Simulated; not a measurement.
Valence configurations of the berkelium ion Bk+ (all share [Rn]). Calculated with a radial shooting solver on a logarithmic mesh with Libxc functionals: Dirac Kohn-Sham, PBE, spin-unpolarised, spherical densities, finite nucleus; open shells fill j = l - 1/2 first; Fermi nuclear charge, rms radius 5.82 fm (estimated from 0.836 A^(1/3) + 0.57 fm). Energies are relative to 5f9 7s1; eigenvalues in eV.

| valence | E (eV) | e(5f5/2) | e(5f7/2) | e(6d3/2) | e(7p1/2) | e(7s1/2) |
|---|---|---|---|---|---|---|
| 5f9 7s1 | 0.000 | -10.551 | -9.103 | - | - | -9.224 |
| 5f8 6d1 7s1 | 3.406 | -14.289 | -12.748 | -8.093 | - | -9.926 |
| 5f10 | 1.680 | -6.217 | -4.870 | - | - | - |
| 5f8.5 7s1 7p0.5 | 2.171 | -13.646 | -12.146 | - | -6.646 | -10.241 |
| 5f7 7s1 7p2 | 16.135 | -23.658 | -22.004 | - | -8.678 | -13.053 |
| 5f9.5 7s0.5 | 0.470 | -8.228 | -6.830 | - | - | -8.553 |
| 5f8 7s2 | 1.714 | -15.828 | -14.279 | - | - | -10.616 |
| 5f9 7p1 | 3.375 | -11.643 | -10.191 | - | -6.476 | - |
| 5f8.5 6d0.5 7s1 | 1.396 | -12.394 | -10.899 | -7.504 | - | -9.591 |
| 5f6 7s2 7p2 | 27.468 | -29.827 | - | - | -9.472 | -14.291 |

NIST lists [Rn] 5f9 7s1 as the ground configuration; this level of theory agrees among the configurations tried. The energies are those of spherical spin-averaged densities, not of single terms.

Run times: 10 timed runs behind this needed 0.26 to 0.3 s of wall time each (median 0.29 s), on one thread of Arm Neoverse N1. The hosts were shared with other jobs.
